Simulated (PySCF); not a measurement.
Unrelated species, one level of theory. The calculation used TDDFT PBE0/def2-SVPD, vertical, gas phase, core orbitals frozen in the response (PySCF 2.14.0, density-fitted response routines). Geometries: GFN2-xTB; one conformer of each isolated species. Triplets are in the Tamm–Dancoff approximation. Ions are computed without counter-ions or solvent.

Question: Rank by computed lowest singlet excitation energy, highest first.
A. `C[N+]1=C(OC(F)F)OC=C1`
B. `O=C([SiH3])C(F)(F)F`
C. `N#CC1=N[Si@@H](O[SiH3])C1`
D. `O=C1OCC=C1CF`
E. `CC[Si@@H](O)S[SiH3]`

Answer: A (6.20 eV), E (5.74 eV), D (5.05 eV), C (3.52 eV), B (3.39 eV).

```json
{"SMILES": "C[n+]1ccoc1OC(F)F", "S1 (eV)": "6.20", "f (S1)": "0.200", "first f ≥ 0.01 (nm)": "200", "HOMO (eV)": "-12.64", "T1 (eV)": "4.37", "α (au)": "68.6", "S1 mainly": "H→L (96%)"}
{"SMILES": "CC[Si@@H](O)S[SiH3]", "S1 (eV)": "5.74", "f (S1)": "0.008", "first f ≥ 0.01 (nm)": "205", "HOMO (eV)": "-7.17", "T1 (eV)": "5.46", "α (au)": "102.3", "S1 mainly": "H→L (97%)"}
{"SMILES": "O=C1OCC=C1CF", "S1 (eV)": "5.05", "f (S1)": "0.000", "first f ≥ 0.01 (nm)": "196", "HOMO (eV)": "-8.33", "T1 (eV)": "4.05", "α (au)": "63.7", "S1 mainly": "H-1→L (97%)"}
{"SMILES": "N#CC1=N[Si@@H](O[SiH3])C1", "S1 (eV)": "3.52", "f (S1)": "0.000", "first f ≥ 0.01 (nm)": "200", "HOMO (eV)": "-7.73", "T1 (eV)": "2.92", "α (au)": "95.0", "S1 mainly": "H→L (98%)"}
{"SMILES": "O=C([SiH3])C(F)(F)F", "S1 (eV)": "3.39", "f (S1)": "0.001", "first f ≥ 0.01 (nm)": "182", "HOMO (eV)": "-8.04", "T1 (eV)": "2.65", "α (au)": "56.9", "S1 mainly": "H→L (99%)"}
```

H and L stand for HOMO and LUMO.

- `C[n+]1ccoc1OC(F)F`: Löwdin shares by element: HOMO carbon 52% or more, oxygen 12% or more, nitrogen 12% (atoms not listed hold the other 24%); LUMO carbon 33% or more, oxygen 32%, nitrogen 17% (atoms not listed hold the other 18%).
- `CC[Si@@H](O)S[SiH3]`: Löwdin shares by element: HOMO sulfur 66%, silicon 18%, carbon 4% or more; LUMO silicon 32%, sulfur 28%, oxygen 12% (atoms not listed hold the other 28%).
- `O=C1OCC=C1CF`: Löwdin shares by element: HOMO (one of a set within 0.03 eV) carbon 57% or more, oxygen 16% or more (atoms not listed hold the other 27%); LUMO carbon 63% or more, oxygen 13% or more (atoms not listed hold the other 24%).
- `N#CC1=N[Si@@H](O[SiH3])C1`: Löwdin shares by element: HOMO nitrogen 59% or more, carbon 21% or more, silicon 9% or more; LUMO nitrogen 46%, carbon 41% or more.
- `O=C([SiH3])C(F)(F)F`: Löwdin shares by element: HOMO oxygen 49%, carbon 26%, silicon 12%; LUMO carbon 44%, oxygen 35%, silicon 8%.

Timing: 5 timed runs behind this (TDDFT PBE0/def2-SVPD; inputs of 10 to 16 atoms) took 23 to 86 s of wall time each (median 70 s), on one thread of various Arm Neoverse and Intel Xeon processors (where recorded). Some hosts were shared, so the times are rough.
